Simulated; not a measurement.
The numbers below are computed, except where a source is named.
All-electron atom: No II in [Rn] 5f14 7s1 (the NIST ground configuration). Level of theory: Dirac Kohn-Sham, PBE, spin-unpolarised, spherical densities, point nucleus (a radial shooting solver on a logarithmic mesh with Libxc functionals).

Spin-orbit splittings of the eigenvalues, e(l+1/2) - e(l-1/2), with zeta = 2 splitting/(2l+1) and mean radii in bohr:

[
 {"shell": "2p", "occ.": "6", "splitting (eV)": "6500", "zeta (eV)": "4333", "<r> j=l-1/2": "0.03802", "<r> j=l+1/2": "0.04974"},
 {"shell": "3p", "occ.": "6", "splitting (eV)": "1538", "zeta (eV)": "1025", "<r> j=l-1/2": "0.1168", "<r> j=l+1/2": "0.1377"},
 {"shell": "3d", "occ.": "10", "splitting (eV)": "290.0", "zeta (eV)": "116.0", "<r> j=l-1/2": "0.1180", "<r> j=l+1/2": "0.1240"},
 {"shell": "4p", "occ.": "6", "splitting (eV)": "421.3", "zeta (eV)": "280.8", "<r> j=l-1/2": "0.2665", "<r> j=l+1/2": "0.3060"},
 {"shell": "4d", "occ.": "10", "splitting (eV)": "73.67", "zeta (eV)": "29.47", "<r> j=l-1/2": "0.2991", "<r> j=l+1/2": "0.3103"},
 {"shell": "4f", "occ.": "14", "splitting (eV)": "20.71", "zeta (eV)": "5.916", "<r> j=l-1/2": "0.2921", "<r> j=l+1/2": "0.2974"},
 {"shell": "5p", "occ.": "6", "splitting (eV)": "110.9", "zeta (eV)": "73.91", "<r> j=l-1/2": "0.5611", "<r> j=l+1/2": "0.6439"},
 {"shell": "5d", "occ.": "10", "splitting (eV)": "16.21", "zeta (eV)": "6.485", "<r> j=l-1/2": "0.7009", "<r> j=l+1/2": "0.7290"},
 {"shell": "5f", "occ.": "14", "splitting (eV)": "2.333", "zeta (eV)": "0.6666", "<r> j=l-1/2": "1.036", "<r> j=l+1/2": "1.081"},
 {"shell": "6p", "occ.": "6", "splitting (eV)": "16.54", "zeta (eV)": "11.03", "<r> j=l-1/2": "1.348", "<r> j=l+1/2": "1.647"}
]

Time and hardware: the run behind this took 0.22 s of wall time on one thread of Arm Neoverse V2. The host was shared, so the time is rough.
